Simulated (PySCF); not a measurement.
Electron correlation in Po- (polonium, charge -1)

[Xe] 4f14 5d10 6s2 6p5, 2P determinant. All numbers are calculated (PySCF 2.14, a scalar-relativistic core potential, in def2-TZVPPD with the def2 core potential (60 electrons) (7s6p4d2f, 59 functions)). Frozen: 5s2 5p6 5d10; 7 electrons correlated.

| level | correlation energy (mhartree) |
| --- | --- |
| CCSD | -116.70 |
| (T) | -4.46 |
| CCSD(T) | -121.16 |

Diagnostics: T1 = 0.0091, D1 = 0.0203, largest double amplitude 0.032.

Spin-orbit coupling, absent here, splits the open shell strongly.

Cost of the coupled-cluster step: roughly 5 core-seconds, for 7 correlated electrons.

Iterations:

```
CC2 = 0
CCSD nocc = (np.int64(4), np.int64(3)), nmo = (50, 50)
frozen orbitals [[0, 1, 2, 3, 4, 5, 6, 7, 8], [0, 1, 2, 3, 4, 5, 6, 7, 8]]
max_cycle = 100
direct = 0
conv_tol = 1e-08
conv_tol_normt = 1e-06
diis_space = 8
diis_start_cycle = 0
Init t2, MP2 energy = -0.10138113166542
Init E_corr(UCCSD) = -0.101381131665628
cycle = 1  E_corr(UCCSD) = -0.112888718295072  dE = -0.0115075866  norm(t1,t2) = 0.0452971
cycle = 2  E_corr(UCCSD) = -0.115531633506245  dE = -0.00264291521  norm(t1,t2) = 0.0154077
cycle = 3  E_corr(UCCSD) = -0.116709154598361  dE = -0.00117752109  norm(t1,t2) = 0.00712982
cycle = 4  E_corr(UCCSD) = -0.11673076841727  dE = -2.16138189e-05  norm(t1,t2) = 0.00208972
cycle = 5  E_corr(UCCSD) = -0.116688277117702  dE = 4.24912996e-05  norm(t1,t2) = 0.00114928
cycle = 6  E_corr(UCCSD) = -0.116699084774848  dE = -1.08076571e-05  norm(t1,t2) = 0.000391431
cycle = 7  E_corr(UCCSD) = -0.11670119305752  dE = -2.10828267e-06  norm(t1,t2) = 0.000121826
cycle = 8  E_corr(UCCSD) = -0.116700519578171  dE = 6.7347935e-07  norm(t1,t2) = 4.85412e-05
cycle = 9  E_corr(UCCSD) = -0.116700652420728  dE = -1.32842558e-07  norm(t1,t2) = 1.8359e-05
cycle = 10  E_corr(UCCSD) = -0.116700662853765  dE = -1.04330366e-08  norm(t1,t2) = 4.282e-06
cycle = 11  E_corr(UCCSD) = -0.116700637078843  dE = 2.57749218e-08  norm(t1,t2) = 1.47874e-06
cycle = 12  E_corr(UCCSD) = -0.116700637296026  dE = -2.17182466e-10  norm(t1,t2) = 4.40966e-07
UCCSD converged
E(UCCSD) = -236.8761157169262  E_corr = -0.1167006372960256
UCCSD(T) correction = -0.00445690634637666
```
